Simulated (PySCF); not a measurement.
# Deuteron quadrupole couplings in `C#C/C(C#N)=C\CC(=C)C`

Compound: C9H9N.
Cartesian coordinates in Å at the PBE0-D3(BJ)/def2-SVP level; atoms count from 1:
```xyz
19
C9H9N angstrom
C      2.267   -0.233    2.002
C      1.928    0.040    0.870
C      1.538    0.379   -0.463
C      2.322    1.382   -1.132
N      2.950    2.192   -1.673
C      0.487   -0.188   -1.104
C     -0.422   -1.214   -0.521
C     -1.808   -0.651   -0.278
C     -2.860   -1.078   -0.985
C     -1.910    0.398    0.787
H      2.576   -0.471    3.003
H      0.267    0.158   -2.119
H     -0.494   -2.062   -1.221
H      0.002   -1.589    0.425
H     -2.760   -1.847   -1.755
H     -3.861   -0.674   -0.810
H     -1.257    1.258    0.563
H     -1.575    0.000    1.760
H     -2.939    0.765    0.897
```

Level: PBE0/pcSseg-1 (PySCF, non-relativistic); Q(2H) = 0.00286 b; rigid geometry, the same for H and D, with no vibrational averaging.

Question: Rank these positions by the coupling χzz of a deuteron there, largest first.
A. H13 (methylene hydrogen)
B. H11 (alkyne hydrogen)
C. H16 (vinylic hydrogen)
D. H12 (vinylic hydrogen)

Answer: B (228 kHz), C (206 kHz), D (197 kHz), A (191 kHz).

Question: Give the electric field gradient Vzz (the principal value of largest size), its asymmetry and the 2H coupling at each hydrogen.

Answer: 
```csv
atom,bonded to,bond length (Å),Vzz (au),η,χzz (kHz)
H11,C1,1.075,0.3399,0.01,228
H12,C6,1.094,0.2927,0.06,197
H13,C7,1.102,0.2845,0.02,191
H14,C7,1.102,0.2787,0.02,187
H15,C9,1.094,0.3060,0.07,206
H16,C9,1.093,0.3063,0.07,206
H17,C10,1.103,0.2860,0.04,192
H18,C10,1.103,0.2872,0.04,193
H19,C10,1.098,0.2948,0.04,198
```

Question: How does χzz go with the bond length over the 9 C–H bonds?

Answer: A straight-line fit has a slope of -13.6 kHz for each 0.01 Å, with a correlation coefficient of -0.97, over lengths from 1.075 to 1.103 Å. The longer bonds have the smaller couplings here.

One conformer (not necessarily the lowest) at the PBE0-D3(BJ)/def2-SVP geometry, without solvent, vibrations or thermal averaging. With so small a basis the couplings can be 20 % off.

Timing: the PBE0/pcSseg-1 NMR shielding run behind this (19 atoms in its input) took 41 s of wall time on one thread (processor not recorded).
